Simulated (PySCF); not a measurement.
## Computed structure and properties of AcOF

System: AcOF (singlet); start: template (Cs). Method: PySCF 2.14.0, RKS PBE0, Ac Stuttgart RSC 1997 with ECP60, O def2-SVP, F def2-SVP; non-relativistic Hamiltonian with scalar-relativistic core potentials where named; density fitting; no spin-orbit coupling.

Input of the relaxation:

```python
mol = gto.M(atom='''
Ac     0.03980     0.00000    -0.11414
O      1.80270     0.00000     0.67486
F     -1.99330     0.00000     0.79576''',
    basis={'Ac': 'Stuttgart RSC 1997', 'O': 'def2-SVP', 'F': 'def2-SVP'},
    ecp={'Ac': 'Stuttgart RSC 1997'},
    charge=0, spin=0)
mf = dft.RKS(mol, xc='PBE0')
mf.grids.atom_grid = (50, 194)  # f atoms: unpruned, at least (60, 302)
mf = mf.density_fit()  # fitting sets: Ac AutoAux, O def2-universal-JKFIT, F def2-universal-JKFIT
mf.conv_tol = 1e-08; mf.max_cycle = 55
mf.kernel(dm0)  # dm0: converged density of the start geometry
# quasi-Newton relaxation in Cartesian coordinates to a largest gradient under 0.00045 Eh/bohr, steps kept in the point group
```

Run from Python with OMP_NUM_THREADS=2; the lines above give its settings. Where DIIS fails, smearing, a level shift and second-order steps follow.
It took 36 s on 2 threads of Arm Neoverse V1, on a shared host, from the converged density of the start.

Course of the relaxation:

| step | energy above end (eV) | largest force component within the symmetry (eV/Å) |
| --- | --- | --- |
| 0 | 0.1283 | 1.128 |
| 1 | 0.0666 | 0.349 |
| 2 | 0.0281 | 0.747 |
| 3 | 0.0132 | 0.568 |
| 4 | 0.0006 | 0.072 |
| 5 | 0.0000 | 0.048 |
| 6 | 0.0000 | 0.010 |

Relaxed geometry (Cs):

```xyz
3

Ac    0.0230    0.0000   -0.3103
O     1.6537    0.0000    0.7873
F    -1.8276    0.0000    0.8794
```

```json
{"contact": "Ac1–O2 (O)", "Å": "1.966"}
{"contact": "Ac1–F3 (F)", "Å": "2.200"}
```

On the finer grid (75, 302):

The HOMO is -6.15 eV. The LUMO is -2.10 eV, the dipole about the centre of mass is 7.70 D and the set of Mulliken populations of Ac1 outside the core potential is s 4.10, p 12.08, d 11.43, f 0.49. The D3(BJ) dispersion energy (not in the energies) is -0.040 eV.

```csv
atom,Mulliken (e),Löwdin (e),spin (e)
Ac1,0.90,0.58,0.00
O2,-0.46,-0.31,0.00
F3,-0.44,-0.27,0.00
```

On the grid (50, 194), as all that follows. Harmonic modes: a minimum; lowest 138 cm⁻¹ (negative: unstable), highest 760 cm⁻¹, zero-point energy 0.087 eV.

Rigid scan of O along the line from its metal:

(distance to O2 (Å), energy (eV)): (1.67, 2.211), (1.77, 0.842), (1.87, 0.181), (1.97, 0.000), (2.07, 0.140), (2.17, 0.494), (2.27, 0.977), (2.42, 1.831)

Taking off one F (charge -1, singlet; the rest: singlet) in vacuum, both parts rigid, costs 10.47 eV; the small basis without counterpoise inflates it. Most of it is the attraction of opposite charges; other ways to part are cheaper, and one spin state was tried for the rest.

Rigid scan of F along the line from its metal:

```json
{"distance to F3 (Å)": "1.90", "energy (eV)": "1.148"}
{"distance to F3 (Å)": "2.00", "energy (eV)": "0.441"}
{"distance to F3 (Å)": "2.10", "energy (eV)": "0.098"}
{"distance to F3 (Å)": "2.20", "energy (eV)": "0.000"}
{"distance to F3 (Å)": "2.30", "energy (eV)": "0.073"}
{"distance to F3 (Å)": "2.40", "energy (eV)": "0.253"}
{"distance to F3 (Å)": "2.60", "energy (eV)": "0.788"}
{"distance to F3 (Å)": "2.90", "energy (eV)": "1.712"}
{"distance to F3 (Å)": "3.30", "energy (eV)": "2.840"}
{"distance to F3 (Å)": "3.80", "energy (eV)": "3.937"}
```

One start shape was tried, so this needn't be the lowest isomer.
